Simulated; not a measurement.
Reactions of CH7BO2Si, SMILES `CO[SiH2]BO`.

Computed with an electronic-structure code on PBE0-D4/def2-TZVP structures; ΔE is electronic, products minus reactants. CBS: MP2 limit from def2 TZ/QZ plus the TZ coupled-cluster correction, frozen cores. This one scheme is used for every species. Each species was taken in one conformer, which may not be the lowest.

(1) Order these by ΔE at CCSD(T)/CBS, lowest first. (Estimate.)
A. `CO[SiH2]BO` + `[AlH3]` → `OB[SiH2][AlH2]` + CH₃OH
B. `CO[SiH2]BO` + CH₃OH → `COBO` + `CO[SiH3]`
C. `CO[SiH2]BO` + `OC#C[SiH3]` → `OBC#CO` + `CO[SiH2][SiH3]`
D. `CO[SiH2]BO` + `B[C](=C)[AlH2]` → `CO[SiH2][BH][AlH2]` + `BC(=C)O`
E. `CO[SiH2]BO` + `[NH2][AlH][AlH2]` → `OB[SiH2][AlH2]` + `C[O][AlH][NH2]`
F. `CO[SiH2]BO` + `N#COCF` → `N#COBO` + `CO[SiH2]CF`
G. `CO[SiH2]BO` + NH₃ → `CO[SiH2]N` + `BO`

Largest T1 diagnostic: 0.015, for `OB[SiH2][AlH2]`.

Results:

(1) F (-183.7 kJ/mol), B (-158.1 kJ/mol), G (-83.5 kJ/mol), E (-50.1 kJ/mol), C (-30.7 kJ/mol), A (+78.4 kJ/mol), D (+224.8 kJ/mol).

Wall-clock times of runs on species here: PBE0-D4/def2-TZVP vibrational analysis (14 runs), 6 s to 6.5 min each. They ran on 2 to 4 threads of various AMD EPYC, Arm Neoverse and Intel Xeon processors (where recorded). Some shared hosts; development build.
